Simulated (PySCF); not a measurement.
The vertical singlet excitations below were computed for one of the candidates. Theory: TDDFT CAM-B3LYP/def2-SVPD, vertical, gas phase, core orbitals frozen in the response (PySCF). Geometries: GFN2-xTB, one conformer each.

```
state  λ (nm)       f
   S1   176.7  0.0073
   S2   175.4  0.0038
   S3   172.1  0.0003
   S4   169.3  0.0026
   S5   165.2   0.011
   S6   164.7  0.0021
   S7   164.0   0.011
   S8   153.5   0.015
```

**Question.** Which candidate is it?
A. `C/C=C/C=C\Cl`
B. `N#CC[SiH2]C(Cl)Cl`
C. `N#C[SiH2]CC(Cl)Cl`

**Answer.** C. Its S1, at 7.02 eV, is the highest among the candidates; the nearest of the others has S1 at 6.55 eV. S1 is HOMO→LUMO+1 (33%), HOMO→LUMO+2 (23%), HOMO→LUMO (15%). Löwdin shares by element: HOMO chlorine 86%, carbon 5% or more; LUMO carbon 27% or more, silicon 23%, nitrogen 18% (atoms not listed hold the other 32%). At the same level the other candidates give, for their lowest levels:
- `C/C=C/C=C\Cl`: 226 nm (f 0.748); 197 nm (f 0.000); 190 nm (f 0.004); 181 nm (f 0.003); 179 nm (f 0.000); T1 3.06 eV; HOMO -7.73, LUMO 0.13 eV
- `N#CC[SiH2]C(Cl)Cl`: 189 nm (f 0.010); 177 nm (f 0.001); 173 nm (f 0.022); 165 nm (f 0.014); 163 nm (f 0.003); T1 5.93 eV; HOMO -9.85, LUMO 0.45 eV

The values belong to the conformer `[N:1]#[C:2][SiH2:3][CH2:4][CH:5]([Cl:6])[Cl:7]`: C2–Si3–C4–C5 43°, Si3–C4–C5–Cl6 54°.
Triplets come from the Tamm–Dancoff approximation.

Run times: 3 timed runs behind this (TDDFT CAM-B3LYP/def2-SVPD; inputs of 12 to 13 atoms) took 20 to 88 s of wall time each, on one thread of Arm Neoverse N1 (where recorded). Some hosts were shared with other jobs, which can slow a run.
